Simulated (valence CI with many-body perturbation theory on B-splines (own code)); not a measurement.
Values are calculated unless marked as measured or tabulated.
**Ladder of approximations for Es35+**

Method: valence CI with perturbative core correlation (CI+MBPT): four valence electrons over a frozen Dirac-Fock core [Kr] 4d10 4f14, radial functions for each j: 11 s, 11 p, 9 d, 7 f, 5 g, 2 h, 1 i, with the one-electron correlation potential Σ1 (screened to all orders), the two-electron term Σ2, the three-electron term Σ3, Breit, model QED; selected single and double excitations, second order for the rest (own B-spline code, finite nucleus).

No measured spectrum was set against this ion. As an estimate, large intervals hold to a few tenths of a per cent, small ones and those within an open d or f shell to about a per cent. The list stops below the first excitations out of the core.

Each rung adds one term. CI alone is the Dirac-Coulomb CI over the frozen core; QED comes last and gives the full result, which names the levels. Energies are above (5s^2 5p1/2^2) J=0 on the same rung, in eV.

Levels are named by their leading jj configuration (3d3/2^4 stands for four electrons in 3d with j = 3/2), which in mixed levels can hold well under half, so a name can repeat and another be missing.

| Level | CI alone | + Σ1 | + Σ2 | + Σ3 | + Breit | Full |
| --- | --- | --- | --- | --- | --- | --- |
| (5s^2 5p1/2 5p3/2) J=1 | 112.23 | 113.01 | 113.55 | 113.58 | 112.34 | 112.38 |
| (5s^2 5p1/2 5p3/2) J=2 | 115.28 | 116.07 | 116.52 | 116.54 | 115.28 | 115.32 |
| (5s 5p1/2^2 5p3/2) J=2 | 193.78 | 194.57 | 195.38 | 195.42 | 194.94 | 193.96 |
| (5s 5p1/2^2 5p3/2) J=1 | 204.51 | 205.31 | 205.16 | 205.18 | 204.70 | 203.74 |
| (5s^2 5p3/2^2) J=2 | 229.93 | 231.50 | 232.44 | 232.47 | 229.99 | 230.06 |
| (5s^2 5p3/2^2) J=0 | 236.59 | 238.16 | 238.88 | 238.89 | 236.43 | 236.51 |

**Question.** How does the ionisation energy move along the ladder, and which term matters most?

**Answer.** CI alone 1321.6, + Σ1 1324.7, + Σ2 1325.7, + Σ3 1325.7, + Breit 1323.4, + QED 1323.3 eV. The largest step is Σ1, 3.2 eV. NIST lists 1310 ± 70 eV (theoretical).

The calculation behind this took 95 s on one thread of Arm Neoverse V2. The host was shared, so the time is rough.
